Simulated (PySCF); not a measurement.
## Correlation energy of I (iodine, neutral)

[Kr] 4d10 5s2 5p4 5d1, one real determinant (an excited configuration). Calculation: PySCF 2.14, in aug-cc-pwCVDZ-PP with ECP28MDF (6s5p4d1f, 48 functions); a scalar-relativistic core potential. Frozen: 4s2 4p6 4d10; 7 electrons correlated.

| level | correlation energy (mhartree) |
| --- | --- |
| CCSD | -84.27 |
| (T) | -3.57 |
| CCSD(T) | -87.84 |

Diagnostics: T1 = 0.0067, D1 = 0.0211, largest double amplitude 0.169.

The real determinant used has ⟨L²⟩ near 8 against 12 for a pure F term, so it mixes terms. The outer electron is Rydberg-like, and this basis confines it to a smaller radius and binds it less than a complete one would. A double-excitation amplitude exceeds 0.15, a sign of near-degeneracy.

Cost of the coupled-cluster step: of the order of 1.1 core-seconds, for 7 correlated electrons.

Iterations:

```
CC2 = 0
CCSD nocc = (np.int64(5), np.int64(2)), nmo = (39, 39)
frozen orbitals [[0, 1, 2, 3, 4, 5, 6, 7, 8], [0, 1, 2, 3, 4, 5, 6, 7, 8]]
max_cycle = 100
direct = 0
conv_tol = 1e-08
conv_tol_normt = 1e-06
diis_space = 8
diis_start_cycle = 0
Init t2, MP2 energy = -0.0663614578150016
Init E_corr(UCCSD) = -0.0663614578159055
cycle = 1  E_corr(UCCSD) = -0.0775957687081749  dE = -0.0112343109  norm(t1,t2) = 0.0453508
cycle = 2  E_corr(UCCSD) = -0.0803513934567362  dE = -0.00275562475  norm(t1,t2) = 0.0249386
cycle = 3  E_corr(UCCSD) = -0.0825411465810177  dE = -0.00218975312  norm(t1,t2) = 0.0198574
cycle = 4  E_corr(UCCSD) = -0.083758488592316  dE = -0.00121734201  norm(t1,t2) = 0.0147277
cycle = 5  E_corr(UCCSD) = -0.084272065186515  dE = -0.000513576594  norm(t1,t2) = 0.00414413
cycle = 6  E_corr(UCCSD) = -0.0842588613640936  dE = 1.32038224e-05  norm(t1,t2) = 0.000798488
cycle = 7  E_corr(UCCSD) = -0.0842759261343641  dE = -1.70647703e-05  norm(t1,t2) = 0.000235337
cycle = 8  E_corr(UCCSD) = -0.0842735322701851  dE = 2.39386418e-06  norm(t1,t2) = 7.1652e-05
cycle = 9  E_corr(UCCSD) = -0.0842725950179581  dE = 9.37252227e-07  norm(t1,t2) = 1.80138e-05
cycle = 10  E_corr(UCCSD) = -0.0842730918327906  dE = -4.96814833e-07  norm(t1,t2) = 4.29104e-06
cycle = 11  E_corr(UCCSD) = -0.084273095158765  dE = -3.32597436e-09  norm(t1,t2) = 1.12032e-06
cycle = 12  E_corr(UCCSD) = -0.084273072923016  dE = 2.2235749e-08  norm(t1,t2) = 3.78114e-07
cycle = 13  E_corr(UCCSD) = -0.084273068648091  dE = 4.27492501e-09  norm(t1,t2) = 1.18334e-07
UCCSD converged
E(UCCSD) = -294.413643064448  E_corr = -0.08427306864809099
UCCSD(T) correction = -0.00357393849480525
```

The reference is one real determinant that mixes LS terms of this configuration.
